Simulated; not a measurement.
All-electron atom: the mercury ion Hg8+ in [Xe] 4f14 5d4. Calculated with a radial shooting solver on a logarithmic mesh with Libxc functionals: scalar-relativistic Kohn-Sham, PBE, spin-unpolarised, spherical densities, point nucleus.

Normalised radial functions P(r) = r R(r), r in bohr:

```
   r/bohr * 5p (the largest magnitude, 1.19, reaches the edge; | marks zero)
0.0007179                             *
0.0009499                             *
 0.001257                             *
  0.00165                             *
 0.002183                             *
 0.002865                             *
 0.003791                             |*
 0.005016                             |*
 0.006584                             |*
 0.008711                             | *
  0.01153                             |  *
  0.01513                             |   *
  0.02002                             |    *
  0.02649                             |      *
  0.03477                             |      *
    0.046                             |     *
  0.06038                             |  *
  0.07989                           * |
   0.1057                     *       |
   0.1387                   *         |
   0.1836                        *    |
   0.2429                             |      *
   0.3188                             |              *
   0.4218                             |         *
   0.5582                      *      |
   0.7326      *                      |
   0.9694  *                          |
    1.272          *                  |
    1.684                    *        |
    2.228                           * |
    2.924                             *
    3.869                             *
```

5p: eigenvalue -188.68 eV, 3 radial nodes at r = 0.0716, 0.207, 0.504 bohr, <r> = 0.991 bohr, 90 % of the charge inside 1.41 bohr.

Timing: the calculation behind this needed 0.2 s of wall time on one thread (processor not recorded).
